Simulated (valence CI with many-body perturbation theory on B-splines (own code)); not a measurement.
Which ion has this spectrum?

A relativistic CI+MBPT calculation for an atom or ion with 49 electrons gives these levels (eV):

```csv
J,Parity,E,g
9/2,odd,0.000,0.81
3/2,odd,8.159,0.80
5/2,odd,13.409,0.80
11/2,odd,20.358,0.98
9/2,odd,24.644,0.99
13/2,odd,27.461,1.00
5/2,odd,27.723,0.99
3/2,odd,28.022,1.27
7/2,odd,28.149,0.99
15/2,odd,31.329,1.02
7/2,odd,31.819,1.06
1/2,odd,34.299,0.23
5/2,odd,34.346,1.09
3/2,odd,34.438,1.04
```

The energies are calculated, and their last digits are not significant.

(1) Which is it?
A. Cf49+
B. Cm47+
C. Es50+
D. Bk48+

## Answers

(1) C. Es50+, ground level (4f5/2^3) J=9/2.

The run behind this took 1.7 min of wall time on one thread of Arm Neoverse V1. The host was shared with other jobs.
